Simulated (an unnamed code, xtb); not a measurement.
One start, two levels: SiF3(CH3), start shape: square planar, trans C/F, F/F.

```xyz
8

Si     0.0471    -0.6564     0.6025
C     -0.0558     0.7777    -0.7138
H      0.2425     1.7185    -0.2511
H      0.6112     0.5556    -1.5468
H     -1.0787     0.8622    -1.0807
F     -1.6159    -0.3546     1.0612
F      0.1395    -1.9448     1.7851
F      1.7101    -0.9581     0.1438
```
Charge 0, spin multiplicity 1.

With GFN2-xTB (xtb) the first stationary point (minimum) lies 45.7 kcal/mol below the start; the intended bonds are there, in a shape that is four-coordinate with largest angles of 114° and 114°; point group C3v.

Question: What does PBE0/def2-TZVP, restricted in the unnamed code give from the same start?

Answer: The same connectivity: the first stationary point (minimum) lies 80.3 kcal/mol below the start; the intended bonds are there, in a shape that is tetrahedral; point group C3v.
Bonds (Å): Si1–C2 1.828, Si1–F6 1.579, Si1–F7 1.579, Si1–F8 1.579, C2–H3 1.092, C2–H4 1.092, C2–H5 1.092; angles (°): C2–Si1–F6 111.8, C2–Si1–F7 111.8, C2–Si1–F8 111.8, F6–Si1–F7 107.1, F6–Si1–F8 107.1, F7–Si1–F8 107.1, Si1–C2–H3 110.5, Si1–C2–H4 110.5, Si1–C2–H5 110.5, H3–C2–H4 108.4, H3–C2–H5 108.4, H4–C2–H5 108.4.  Bonds are judged by distance (1.2 times the sum of covalent radii, 1.32 for bridging hydrogen, 1.5 where pieces are held stiffly; atoms across a flat four-ring of two O, N, S or halogen bridges, and doubly bridged s-block atoms, are not joined).
